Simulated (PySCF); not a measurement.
**Telling isomers of C5H7ClN2Si apart by NMR**

No relativistic terms, a single conformation, gas phase, one averaged value for each set of equivalent atoms. GFN2-xTB structure; σ from GIAO-PBE0/pcSseg-1; PySCF.

Scale: 1H and 13C against TMS (reference shieldings calculated alike). Where no couplings were computed, multiplicities follow the n + 1 count of equivalent neighbours, and m marks all less simple cases (inequivalent or close neighbours, rings, F or P nearby). Shifts are as computed. Against solution values, carbons near 30 ppm lie about +3 ppm off and those near 130 ppm about +5 ppm; carbons on Cl a further +6 ppm. Of 1211 compounds with measured shifts, 218 miss one by over three times the rms of a fit or turn the order of signals round; such compounds aren't used in these exercises. Carbons bonded to Cl come out too deshielded.

(1) Tabulate the signals of `C=C(Cl)c1cncn1[SiH3]`, `C=Cc1c(Cl)ncn1[SiH3]`, `C=Cc1cnc(Cl)n1[SiH3]` and their relative energies.

(2) What is the quickest way to tell C=C(Cl)c1cncn1[SiH3] from C=Cc1cnc(Cl)n1[SiH3]?

(3) What is the quickest way to tell C=C(Cl)c1cncn1[SiH3] from C=Cc1c(Cl)ncn1[SiH3]?

(4) What is the quickest way to tell C=Cc1c(Cl)ncn1[SiH3] from C=Cc1cnc(Cl)n1[SiH3]?

Answers

(1) 
```tsv
SMILES	carbon types	δC	δH	E rel. (kcal/mol)
C=C(Cl)c1cncn1[SiH3]	2×C 2×CH 1×CH2	147.6, 141.4, 139.2, 137.9, 114.6	7.79 (m, 1H), 7.26 (m, 1H), 6.09 (br s, 1H), 5.53 (br s, 1H), 5.24 (s, 3H)	1.3
C=Cc1c(Cl)ncn1[SiH3]	2×C 2×CH 1×CH2	143.8, 141.4, 133.1, 128.4, 121.9	7.01 (s, 1H), 6.88 (m, 1H), 6.78 (m, 1H), 5.70 (m, 1H), 5.03 (s, 3H)	0.0
C=Cc1cnc(Cl)n1[SiH3]	2×C 2×CH 1×CH2	143.4, 139.9, 135.0, 131.0, 116.9	7.77 (s, 1H), 6.62 (m, 1H), 6.09 (m, 1H), 5.44 (m, 1H), 4.94 (s, 3H)	2.7
```

Energies are electronic energies at PBE0/pcSseg-1 on these geometries, without zero-point or thermal terms, each for the one conformer computed, which needn't be the lowest.

(2) Both give the same number of carbon signals, with the same numbers of each carbon type, so the positions decide. The first has an aromatic CH between two ring heteroatoms at 147.6 ppm, the second an alkene CH at 131.0 ppm. Their most deshielded carbons lie at 147.6 and 143.4 ppm.

(3) Both give the same number of carbon signals, with the same numbers of each carbon type, so the positions decide. The first has a terminal =CH2 carbon at 114.6 ppm, the second an alkene CH at 128.4 ppm. Their most deshielded carbons lie at 147.6 and 143.8 ppm. In the proton spectra the most deshielded non-exchanging signals are 7.79 (m, 1H) and 7.01 (s, 1H).

(4) Both give the same number of carbon signals, with the same numbers of each carbon type, so the positions decide. The first has a substituted aromatic carbon next to a ring nitrogen (C) at 133.1 ppm, the second an aromatic CH next to a ring nitrogen at 135.0 ppm. Their most deshielded carbons lie at 143.8 and 143.4 ppm. In the proton spectra the most deshielded non-exchanging signals are 7.01 (s, 1H) and 7.77 (s, 1H).

Cost: 3 timed runs behind this (PBE0/pcSseg-1 NMR shielding; inputs of 16 atoms) took 35 to 79 s of wall time each, on one thread of Arm Neoverse N1 or Arm Neoverse V2. The hosts were shared, so the times are rough.
